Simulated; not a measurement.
Results of a calculation; reference values are marked as such.
Yb I, configuration [Xe] 4f14 6s2 (the NIST ground configuration). Level of theory: Dirac Kohn-Sham, PBE, spin-unpolarised, spherical densities, finite nucleus; Fermi nuclear charge, rms radius 5.3108 fm (a radial shooting solver on a logarithmic mesh with Libxc functionals).

Radial electron density D(r) = 4 pi r^2 rho(r):

r (bohr)  D(r) (e/bohr)
0.001141          7.537
0.001338          9.656
0.001558          12.16
0.001829          15.42
0.002129          19.20
0.002498          24.01
0.002908          29.44
0.003386          35.76
0.003973          43.37
0.004625          51.41
0.005428          60.52
0.006319          69.44
0.007415          78.57
0.008633          86.35
0.01013           92.81
0.01179           96.64
0.01373           97.80
0.01611           96.17
0.01876           92.68
0.02201           88.60
0.02562           86.42
0.03007           88.12
0.03501           94.64
0.04108           105.7
0.04782           117.2
0.05568           125.0
0.06534           125.2
0.07606           117.2
0.08926           105.0
0.1039            97.24
0.1219            98.86
0.142             107.6
0.1666            114.1
0.1939            107.9
0.2258            88.92
0.2649            66.27
0.3084            55.04
0.362             57.36
0.4214            64.02
0.4945            63.89
0.5757            54.08
0.6756            39.29
0.7865            27.42
0.9156            19.95
1.074             15.38
1.251             12.04
1.468             8.574
1.709             5.556
2.005             3.179
2.334             1.828
2.74              1.138
3.189            0.8504
3.713            0.6755
4.357            0.4926
5.072            0.3151
5.952            0.1633
6.929           0.07225
8.132           0.02440
9.467          0.006750
11.11          0.001284
12.93         0.0001923

D(r) has 4 maxima, at r = 0.0135, 0.0603, 0.168, 0.456 bohr, and minima at 0.0262, 0.110, 0.324 bohr, inside which lie 2.02, 11.15, 29.77 electrons.

Timing: the run behind this took 0.28 s (wall time) on one thread (processor not recorded).
